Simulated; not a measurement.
`[AlH2][CH2][SiH2][SeH]` + `SBCl` → `SB[SiH2][SeH]` + `[AlH2][CH2]Cl`  (redistribution)

Calculated with an electronic-structure code (gas phase, PBE0-D4/def2-TZVP geometries, no zero-point term in ΔE). CBS: MP2 limit from def2 TZ/QZ plus the TZ coupled-cluster correction, frozen cores. This one scheme is used for every species. Functionals use def2-TZVPP. HSE06 is defined as in plane-wave codes. For Se outer-core shells are correlated without core-valence functions, which leaves a few kJ/mol of doubt a bond. Scalar relativity is left out up to krypton. Each species was taken in one conformer, which may not be the lowest. Close contacts that the SMILES don't draw, and that count in the energies: Se···Al 2.70 Å in `[AlH2][CH2][SiH2][SeH]`.

```csv
species,HSE06-D4 energy (Eh)
`[AlH2][CH2][SiH2][SeH]`,-2975.27961
`SBCl`,-884.20063
`SB[SiH2][SeH]`,-3116.57428
`[AlH2][CH2]Cl`,-742.82187
```

Problem. Work out ΔE.

Solution. ΔE = (-3116.57428) + (-742.82187) − (-2975.27961) − (-884.20063) = 0.08409 Eh = +220.8 kJ/mol. CCSD(T)/CBS gives +218.3 kJ/mol.

Largest T1 diagnostic among the species: 0.013.

The D4 term adds +5.4 kJ/mol with B3LYP and +2.7 kJ/mol with PBE0; it sums over pairs of atoms, weighted by their polarisabilities, and B3LYP, whose exchange is more repulsive, gets the larger term. From PBE to PBE0 (25 % exact exchange), in def2-TZVPP and without D4, ΔE moves by +5.5 kJ/mol. In def2-TZVPP, CCSD(T) changes the Hartree–Fock value by +18.7 kJ/mol (the triples alone add +3.0 kJ/mol) and MP2 changes it by +32.2 kJ/mol.

B3LYP here is the variant with VWN-RPA as its local correlation; programs differ in this.

Wall-clock times of runs on species here (5 to 11 atoms): HSE06-D4/def2-TZVPP single point, 1.5 s on 2 threads; PBE0-D4/def2-TZVPP single point (4 runs), 1.3 to 3.1 s each on 2 to 4 threads; CCSD(T)/def2-TZVPP single point (4 runs), 8.5 s to 1.9 min each on 2 to 4 threads; PBE0-D4/def2-TZVP vibrational analysis (4 runs), 26 s to 3.2 min each on 2 to 4 threads. They ran on various AMD EPYC, Arm Neoverse and Intel Xeon processors (where recorded). Some hosts were shared, so the times are rough. The program was a development build.
